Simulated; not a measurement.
The numbers below are computed, except where a source is named.
Species: F4+. Configuration: [He] 2s2 2p1.

Level of theory: non-relativistic Kohn-Sham, TPSS, spin-polarised, spherical densities, point nucleus; open shells are filled with parallel spins first; meta-GGA in the generalised Kohn-Sham scheme (a radial shooting solver on a logarithmic mesh with Libxc functionals).

Energy parts (eV):
part                     energy
total                 -2510.831
kinetic                2507.439
electron-nucleus      -5488.504
Hartree                 680.789
exchange-correlation   -210.555

Orbitals (lengths in bohr, moments of r in powers of bohr):
| orbital | occ. | eigenvalue (eV) | <r^4> |
|---|---|---|---|
| 1s up | 1 | -781.1921 | 0.004501 |
| 1s down | 1 | -779.6172 | 0.004442 |
| 2s up | 1 | -118.8196 | 1.152 |
| 2s down | 1 | -115.1179 | 1.217 |
| 2p up | 1 | -100.9182 | 1.043 |
| 2p down | 0 | -96.5492 | 1.144 |

The highest occupied level is 2p up at -100.92 eV. The spin density at the nucleus is 0.0362 e/bohr^3 (1s -0.6290, 2s 0.6651), a Fermi contact field of 1.9 T.

Timing: the run behind this took 0.15 s of wall time on one thread (processor not recorded).
